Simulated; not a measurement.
Single points on ZrCp2Cl2 (C10H10Cl2Zr).

```yaml
crystal:
  periodic: [false, false, false]
  atoms:
    - {symbol: Zr, position_ang: [0.695527, 0.003031, 0.002106]}
    - {symbol: C, position_ang: [-1.344413, 0.198357, 1.478012]}
    - {symbol: C, position_ang: [-0.432587, 1.195203, 1.924409]}
    - {symbol: C, position_ang: [0.696892, 0.532100, 2.500050]}
    - {symbol: C, position_ang: [0.486272, -0.866357, 2.396635]}
    - {symbol: C, position_ang: [-0.764908, -1.080386, 1.741373]}
    - {symbol: H, position_ang: [-2.322262, 0.379737, 1.016686]}
    - {symbol: H, position_ang: [-0.567417, 2.281003, 1.843476]}
    - {symbol: H, position_ang: [1.587485, 1.022141, 2.909919]}
    - {symbol: H, position_ang: [1.185884, -1.647750, 2.713193]}
    - {symbol: H, position_ang: [-1.210897, -2.055960, 1.509076]}
    - {symbol: C, position_ang: [-1.181886, -0.631424, -1.548312]}
    - {symbol: C, position_ang: [-0.009513, -1.179112, -2.135849]}
    - {symbol: C, position_ang: [0.830943, -0.098198, -2.538442]}
    - {symbol: C, position_ang: [0.162833, 1.119437, -2.225737]}
    - {symbol: C, position_ang: [-1.072345, 0.797651, -1.596817]}
    - {symbol: H, position_ang: [-2.027682, -1.202647, -1.146294]}
    - {symbol: H, position_ang: [0.228125, -2.245044, -2.228861]}
    - {symbol: H, position_ang: [1.828121, -0.190261, -2.985421]}
    - {symbol: H, position_ang: [0.554824, 2.128552, -2.394896]}
    - {symbol: H, position_ang: [-1.819269, 1.518479, -1.241859]}
    - {symbol: Cl, position_ang: [2.238206, 1.873542, 0.021790]}
    - {symbol: Cl, position_ang: [2.258064, -1.852074, -0.014224]}
basis:
  gaussian: {orbitals: def2-TZVP, initial_orbitals: start.molden}
hamiltonian: {xc: {name: B3LYP}, dispersion: d4}
scf: {omitted_lower_state_checks: [starts]}
output: {orbitals: {seedname: orbitals}}
```

The file start.molden holds the orbitals of an earlier run on this structure, at another level or in another basis.

```sh
$ dft run in.yaml --threads 4 --pin off --events-out ev --progress --plain --max-ram 6963MiB
```

Output, abridged:

```
Functional definition: B3LYP
3121 factors; their error is unknown
mean field evaluation 1: about -36870.0739 eV, gradient 1.2e1 eV
mean field evaluation 2: about -36870.2788 eV, gradient 1.7e-1 eV
mean field evaluation 4: about -36870.2946 eV, gradient 8.9e-4 eV
mean field -36870.29455749 eV, -1354.9583334043 hartree, gradient 2.2e-5 eV, S^2 0.000000; 0 other end points of the search recorded, 0 dependent functions left out
reference -36870.29495371 eV, -1354.9583479653 hartree; 58, 58 occupied and 426, 426 virtual orbitals, 3121 factors
Total energy: -36871.70949487 eV, -1355.0103313940 hartree
Checks for a lower state left out: starts
```

It took 28 s on 4 threads of Arm Neoverse V2 on a shared host, peak host memory 3.2 GiB.

The first input with `gaussian: {orbitals: def2-SVP, initial_orbitals: start.molden}`, `hamiltonian: {xc: pbe, dispersion: d4}` (abridged; 6 s):

```
Functional definition: PBE
mean field -36825.82486326 eV, -1353.3241022841 hartree, gradient 1.6e-5 eV, S^2 0.000000
Total energy: -36826.71463224 eV, -1353.3568006910 hartree
Checks for a lower state left out: starts
```

The first input with `hamiltonian: {xc: r2scan, dispersion: d4}` (abridged; 25 s):

```
Functional definition: r2SCAN
mean field -36862.60672210 eV, -1354.6758106651 hartree, gradient 1.2e-5 eV, S^2 0.000000
Total energy: -36862.85708478 eV, -1354.6850113238 hartree
Checks for a lower state left out: starts
```

The first input with `gaussian: {orbitals: def2-SVP, initial_orbitals: start.molden}`, `hamiltonian: {xc: pbe0, dispersion: d4}` (abridged; 11 s):

```
Functional definition: PBE0
mean field -36828.61953446 eV, -1353.4268045566 hartree, gradient 2.0e-5 eV, S^2 0.000000
Total energy: -36829.39712304 eV, -1353.4553804098 hartree
Checks for a lower state left out: starts
```

First input, but with `hamiltonian: {xc: pbe0, dispersion: d4}` (abridged; 28 s):

```
Functional definition: PBE0
mean field -36848.30612471 eV, -1354.1502734041 hartree, gradient 1.2e-5 eV, S^2 0.000000
Total energy: -36849.08369190 eV, -1354.1788484714 hartree
Checks for a lower state left out: starts
```

The first input with `gaussian: {orbitals: def2-SVP, initial_orbitals: start.molden}`, `correlation: {method: mp2}` and without the key `hamiltonian` (abridged; 9.5 s):

```
Functional definition: HF
mean field -36726.11025647 eV, -1349.6596580737 hartree, gradient 2.9e-6 eV, S^2 0.000000
20 core orbitals not correlated: weight in the atoms' cores, before any rotation towards them, 1.000 or more for the frozen orbitals, at most 0.000 for the correlated occupied ones
second order -51.57633719 eV of doubles, -0.00000000 eV of singles
Total energy: -36777.68659367 eV, -1351.5550535059 hartree
Checks for a lower state left out: starts
```

First input, but with `hamiltonian: {xc: pbe, dispersion: d4}`, `output: {forces: true, orbitals: {seedname: orbitals}}` (abridged; 16 s):

```
Functional definition: PBE
mean field -36845.69497189 eV, -1354.0543153077 hartree, gradient 2.0e-5 eV, S^2 0.000000
Total energy: -36846.58471471 eV, -1354.0870127534 hartree
Atom 0 force     0.066583    -0.008007     0.003583 eV/Å
Atom 1 force    -0.059646     0.024422     0.010741 eV/Å
Atom 2 force    -0.036832     0.057823     0.037274 eV/Å
Atom 3 force     0.045774    -0.006021     0.054734 eV/Å
Atom 4 force     0.039649    -0.012102     0.038570 eV/Å
Atom 5 force    -0.043580    -0.068897     0.029805 eV/Å
Atom 6 force     0.319703    -0.057765     0.125477 eV/Å
Atom 7 force     0.056090    -0.342566     0.006556 eV/Å
Atom 8 force    -0.280663    -0.150289    -0.147336 eV/Å
Atom 9 force    -0.222786     0.248518    -0.117591 eV/Å
Atom 10 force     0.147859     0.309963     0.057715 eV/Å
Atom 11 force    -0.051491    -0.063019    -0.017921 eV/Å
Atom 12 force    -0.009089    -0.047828    -0.031817 eV/Å
Atom 13 force     0.035188     0.006791    -0.066126 eV/Å
Atom 14 force     0.014489     0.032038    -0.036821 eV/Å
Atom 15 force    -0.050310     0.073883    -0.021155 eV/Å
Atom 16 force     0.274065     0.184045    -0.111363 eV/Å
Atom 17 force    -0.065068     0.341232     0.050107 eV/Å
Atom 18 force    -0.308125     0.026005     0.157620 eV/Å
Atom 19 force    -0.118336    -0.324677     0.072675 eV/Å
Atom 20 force     0.241694    -0.230874    -0.096697 eV/Å
Atom 21 force    -0.000183     0.012396     0.004361 eV/Å
Atom 22 force     0.005015    -0.005072    -0.002391 eV/Å
Dipole moment:    -0.886590    -0.003328    -0.000751 e Å
Checks for a lower state left out: starts
```

Geometry: PBE-D4/def2-SVP.

In the def2 sets Zr takes a core potential; there is no spin–orbit coupling. B3LYP takes the VWN-RPA correlation. Correlated methods freeze 20 core orbitals; core or outer-core shells of Zr are correlated, in sets that lack core-valence functions. At MP2/def2-SVP the test of the restricted singlet for broken spin symmetry was undecided.
